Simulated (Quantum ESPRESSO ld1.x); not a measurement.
These are the eigenvalues of the occupied orbitals of an atom or ion with whole-number occupations (Ry). Calculated with ld1.x of Quantum ESPRESSO 7.5: Dirac Kohn-Sham, BLYP, spin-unpolarised, spherical densities, point nucleus.

| orbital | eigenvalue |
|---|---|
| 1s1/2 | -9958.6170 |
| 2s1/2 | -1907.5340 |
| 2p1/2 | -1842.1629 |
| 2p3/2 | -1454.4924 |
| 3s1/2 | -492.5786 |
| 3p1/2 | -463.0433 |
| 3p3/2 | -372.2253 |
| 3d3/2 | -327.0133 |
| 3d5/2 | -309.3273 |
| 4s1/2 | -131.5447 |
| 4p1/2 | -118.0297 |
| 4p3/2 | -93.6029 |
| 4d3/2 | -72.5870 |
| 4d5/2 | -68.2115 |
| 4f5/2 | -40.5216 |
| 4f7/2 | -39.3224 |
| 5s1/2 | -31.6189 |
| 5p1/2 | -26.1337 |
| 5p3/2 | -19.9123 |
| 5d3/2 | -11.9650 |
| 5d5/2 | -11.0398 |
| 6s1/2 | -6.1850 |
| 6p1/2 | -4.5433 |
| 6p3/2 | -3.5237 |
| 5f5/2 | -2.4497 |
| 5f7/2 | -2.3220 |

Which element is it, and in what charge state? The configuration may be excited. Open shells, if any, are shared by 2j + 1.

Answer. Z = 98, californium, charge +3: Cf3+ in [Rn] 5f9. The list shows which subshells hold electrons but not how many an open one holds; the 1s level, -4979.3 hartree, gives Z - s = 99.8 by -(Z - s)^2/2, which with screening and relativity narrows Z to a few neighbours, and the depths of the outer levels then fix element, charge and occupations together.

The calculation behind this took 1 s on one thread of Intel Xeon at 2.6 GHz. The host was shared with other jobs.
